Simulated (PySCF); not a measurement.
# Dipole moment and polarisability of `C#C/C=C(\C#C)CC`

C8H8.
Numbering: `[CH:1]#[C:2]/[CH:3]=[C:4](\[C:5]#[CH:6])[CH2:7][CH3:8]` (hydrogens: H9 on C1; H10 on C3; H11 on C6; H12, H13 on C7; H14, H15, H16 on C8)

Structure used (GFN2-xTB), in Å, numbered top down from 1:
```
atom  x, y, z in Å
C1     3.5324   -0.3743   -0.5127
C2     2.3595   -0.6367   -0.5140
C3     0.9961   -0.9768   -0.5208
C4     0.0034   -0.0845   -0.3612
C5     0.2766    1.2876   -0.1664
C6     0.4659    2.4632   -0.0064
C7    -1.4470   -0.4783   -0.3547
C8    -2.0465   -0.3201    1.0432
H9     4.5535   -0.1355   -0.5125
H10    0.7689   -2.0252   -0.6710
H11    0.6524    3.4860    0.1333
H12   -1.9958    0.1600   -1.0530
H13   -1.5471   -1.5149   -0.6840
H14   -3.1003   -0.5890    1.0362
H15   -1.9506    0.7102    1.3796
H16   -1.5291   -0.9628    1.7529
```

Level: B3LYP/def2-SVPD (PySCF), static field, nuclei fixed, core orbitals frozen in the response. The polarisability tensor in these axes (au):

```
x   128.47  -7.59  -8.41
y    -7.59 103.72   5.75
z    -8.41   5.75  65.55
```

Give the principal values, the mean and the anisotropy Δα = √{½[(α1 − α2)² + (α2 − α3)² + (α1 − α3)²]}.

Principal values 63.87, 101.84 and 132.02 au; mean 99.25 au = 14.71 Å³ = 16.36 × 10⁻⁴⁰ C²·m²/J; Δα = 59.14 au (60 % of the mean).

What is the dipole moment, and where does it point?

(-0.79, -0.05, 0.10) D, 0.80 D in size, pointing from the negative to the positive side. Measured along this direction, the outermost atoms are H9 at the negative end and H14 at the positive end.

Form Σ f/ω² (atomic units) for the 8 lowest TDDFT singlets, given as eV and f, and set it beside the mean polarisability, which is this sum over all singlets: 4.68, 0.3665; 4.81, 0.0003; 4.99, 0.0001; 5.72, 0.0001; 5.91, 0.0401; 6.09, 0.0036; 6.32, 0.0109; 6.77, 0.0248.

They add up to 13.93 au, 14.0 % of the 99.25 au; the largest single term is 12.39 au, from the state at 4.68 eV. Terms in order: 12.39, 0.01, 0.00, 0.00, 0.85, 0.07, 0.20, 0.40 au. Higher excitations give the rest. The strengths listed sum to 0.446.

How large is μ²/3kT at 500 K beside α?

In Gaussian units μ²/3kT = 3.11 Å³ against 14.71 Å³, a ratio of 0.21; the Debye molar polarisation (4π/3)N_A(α + μ²/3kT) is 44.9 cm³/mol, leaving out the vibrational part.

What depolarisation ratio follows for Rayleigh scattering of linearly polarised light, taking the static tensor?

ρ = 3Δα²/(45ᾱ² + 4Δα²) = 10494.3/(443234 + 13992.4) = 0.023.

The structure is a single GFN2-xTB conformer in the gas phase; no vibrational or solvent corrections.

The run behind these numbers computed excited states as well. The run took 41 s wall on Arm Neoverse V1, one thread (shared host).
